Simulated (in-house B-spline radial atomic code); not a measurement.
A calculation on Md²⁺ (with a hole in an inner shell): its settings, and results tabulated from the run. Level of theory: Dirac-Kohn-Sham B3LYP, spherical fractional occupations, Fermi nucleus of rms radius 5.89206 fm; calculated with a B-spline radial code for spherical atoms.

In the input, a minus or plus after the letter marks the j = l - 1/2 or j = l + 1/2 subshell.

Command:
```bash
python run_scf.py task.json out
```
Settings (nuclear radius in fm, mass in u):
```
Z                101
configuration    1s2 2s2 2p6 3s2 3p6 3d10 4s2 4p6 4d10 4f14 5s2 5p-2 5p+3 5d10 5f13 6s2 6p6 7s1
hamiltonian      dirac
method           b3lyp
spin_polarised   False
nucleus          fermi
rms_radius       5.89206
atomic_mass      258.09843
speed_of_light   137.035999084
```

Output (hartree, bohr):
```
 radial grid: 80 intervals, B-splines of order 8, outer radius 60 bohr

 iter        energy (Eh)    residual
    1      -35794.479107    2.36e+00
    2      -35797.406476    2.20e-01
    3      -35798.261072    9.44e-02
    4      -35798.314837    3.22e-02
    5      -35798.314373    1.31e-02
    6      -35798.313363    1.31e-02
    7      -35798.319739    1.46e-03
    8      -35798.319800    1.43e-05
    9      -35798.319800    1.43e-06
   10      -35798.319800    2.87e-07

 total energy                    -35798.31980
 kinetic                           46399.3687
 electron-nucleus                 -94718.4339
 Hartree                           13089.3839
 exact exchange                     -110.2032
 exchange-correlation               -458.4352

 first-order corrections (not in the total)
   Gaunt                            59.4322
   retardation                      -6.1824
   frequency dependence             -1.5632
   self-energy                      51.6249
   Uehling                         -15.0513
   Wichmann-Kroll                    0.8816
   recoil                            0.0408

 orbital      occ     eigenvalue          <r>       <r^2>       <1/r>       <r^4>     <1/r^2>       r_max    small
 1s1/2      2.000     -5364.5570     0.011814 0.000198984     146.366 1.17351e-07       63616    0.006779  1.59e-01
 2s1/2      2.000     -1041.7405    0.0486531   0.0028814     37.8893  1.5102e-05     11103.2     0.04183  3.82e-02
 2p1/2      2.000     -1009.1659    0.0387783  0.00193498     37.9716 8.33289e-06     3707.27     0.02892  3.85e-02
 2p3/2      4.000      -782.7689    0.0503087  0.00308878     25.4143 1.88161e-05      890.88     0.03909  3.11e-02
 3s1/2      2.000      -271.9063     0.127338   0.0187358     13.6112 0.000536351     2672.86      0.1188  1.33e-02
 3p1/2      2.000      -256.6652     0.118835   0.0166305     13.5452 0.000445245     935.219      0.1092  1.33e-02
 3p3/2      4.000      -203.1438     0.139427   0.0226386     10.2085 0.000803332     228.426      0.1291  1.11e-02
 3d3/2      4.000      -179.2370      0.11957   0.0167869     10.1092 0.000496255     129.479     0.09855  1.10e-02
 3d5/2      6.000      -169.0457     0.125466   0.0183556     9.50862 0.000583007     111.293      0.1037  1.05e-02
 4s1/2      2.000       -73.8989      0.27453   0.0852687     5.83589   0.0103998     754.567      0.2633  5.00e-03
 4p1/2      2.000       -66.7541     0.271224   0.0839282     5.73343   0.0103086     262.401      0.2583  4.90e-03
 4p3/2      4.000       -52.1195     0.310095     0.10926      4.5973   0.0173108     65.4009      0.2958  4.08e-03
 4d3/2      4.000       -40.8526     0.303468    0.106076     4.42491   0.0171958     35.8671      0.2823  3.86e-03
 4d5/2      6.000       -38.2652     0.314543    0.113721     4.21299   0.0196843     30.9155      0.2926  3.67e-03
 4f5/2      6.000       -23.4084      0.29677    0.102243     3.97572   0.0180388     19.0381      0.2437  3.32e-03
 4f7/2      8.000       -22.6865     0.302033    0.105745     3.89638   0.0192217     18.1987      0.2481  3.24e-03
 5s1/2      2.000       -17.8360     0.556371    0.346316      2.6556    0.167352     210.743      0.5342  1.75e-03
 5p1/2      2.000       -14.8539     0.572101    0.367827     2.54542    0.191985     70.5698      0.5443  1.65e-03
 5p3/2      3.000       -10.9478     0.653098    0.478977     2.10928     0.32639     17.7668      0.6181  1.33e-03
 5d3/2      4.000        -6.6017     0.710846    0.573946     1.89361    0.493665     8.77775       0.652  1.11e-03
 5d5/2      6.000        -6.0170     0.738466    0.619412       1.807    0.576636     7.52908      0.6751  1.04e-03
 5f5/2      5.571        -1.1292      1.00478     1.21947     1.32093     3.01318     3.01967      0.7859  5.94e-04
 5f7/2      7.429        -1.0389      1.03754     1.30624     1.28042     3.53149     2.82076      0.8025  5.64e-04
 6s1/2      2.000        -3.1412      1.21782      1.6583     1.11194      3.9628     43.3631       1.114  4.32e-04
 6p1/2      2.000        -2.2079      1.34397     2.03225    0.995383     6.15031     12.6259       1.199  3.53e-04
 6p3/2      4.000        -1.5775      1.60746     2.91104    0.803688     12.7849     2.90079       1.412  2.44e-04
 7s1/2      1.000        -0.6577      3.09697     10.6857    0.406157     164.841     5.57507        2.77  6.47e-05
```

Run time, properties included: 1.6 s on 1 thread of Arm Neoverse V2 (shared host).

For the Dirac Hamiltonian the kinetic term is c α·p + (β - 1)c².

Caution: exact exchange at fractional occupations of open shells leaves self-interaction of up to several eV.
